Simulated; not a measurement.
Reactions of C$_{3}$H$_{5}$Cl, SMILES `C=C(C)Cl`.

Gas-phase electronic energies from the program, PBE0-D4/def2-TZVP geometries. CBS: MP2 limit from def2 TZ/QZ plus the TZ coupled-cluster correction, frozen cores. This one scheme is used for every species. Elements past krypton have def2 core potentials. For Te, Ti outer-core shells are correlated without core-valence functions, which leaves a few kJ/mol of doubt a bond. Scalar relativity is left out up to krypton. One conformer a species, not always the lowest.

Order these by ΔE at CCSD(T)/CBS, lowest first. (Estimate.)
A. `C=C(C)Cl` + `[SiH3]S` → `C=C(Cl)[SiH2]S` + CH₄
B. `C=C(C)Cl` + `[OH][Ti]([OH])([F])[F]` → `C[O][Ti]([OH])([F])[F]` + `C=CCl`
C. `C=C(C)Cl` + H₂Te → `C=C(C)[TeH]` + HCl
D. `C=C(C)Cl` + H₂O → `C=C(O)Cl` + CH₄
E. `C=C(C)Cl` + H–F → `C=C(C)F` + HCl
F. `C=C(C)Cl` + `N=C1O[SiH]1O` → `CO[SiH]1OC1=N` + `C=CCl`

A (-37.5 kJ/mol), C (-21.7 kJ/mol), E (+16.1 kJ/mol), D (+39.3 kJ/mol), B (+57.7 kJ/mol), F (+72.8 kJ/mol).

Largest T1 diagnostic: 0.023, for `[OH][Ti]([OH])([F])[F]`.

Wall times of runs on species here: PBE0-D4/def2-TZVP vibrational analysis (13 runs), 0.8 s to 3.1 min each. They ran on 2 to 4 threads of various AMD EPYC, Arm Neoverse and Intel Xeon processors (where recorded), plus one NVIDIA H100 GPU for one of the runs. Some shared hosts and GPUs; development build.
